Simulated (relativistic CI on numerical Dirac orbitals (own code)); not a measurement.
## Cn⁸¹⁺: what numerical and physical settings do to a radial Dirac CI calculation

Reference input:

```
atom Cn  Z=112  charge=81  electrons=31
nucleus A=285  rms_radius_fm=6.0716
hamiltonian dirac-coulomb  breit=on  qed=on  c_scale=1
orbitals kli  potential=per-configuration
slater_scale 1
correlation none
mixing on
grid step=0.0125 r_max=2
scf mixing=0.4 start=green max_iterations=150 tolerance=2e-08 node_fill=0.05
configurations
  [Ar] 3d10 4s2 4p
  [Ar] 3d10 4s2 4d
end
```

Computed lowest total energy -40449.14478 Ha, first excitation 7796022.4 cm⁻¹, 20 SCF steps. Runs with settings changed; * marks those that are bad on purpose:

```csv
Changed,Outcome,Lowest level,ΔE (Ha),First excitation (cm⁻¹),SCF steps,Message
iteration limit 30,converged,4p ²P°1/2,0,7796022.4,20,
"end of the grid at 1.4 bohr, node fill of the KLI weights 0.5, grid step 0.04",converged,4p ²P°1/2,-0.136,7799120.2,20,
"QED terms off, nuclear radius 6.6787 fm, Slater scale 1.2",converged,4p ²P°1/2,-37.9,7791447.4,20,
charge 80 *,refused,,,,0,"configuration [Ar] 3d10 4s2 4p has 31 electrons, the ion has 32"
SCF tolerance 1e-14 *,converged,4p ²P°1/2,-1.6e-10,7796022.4,45,
```
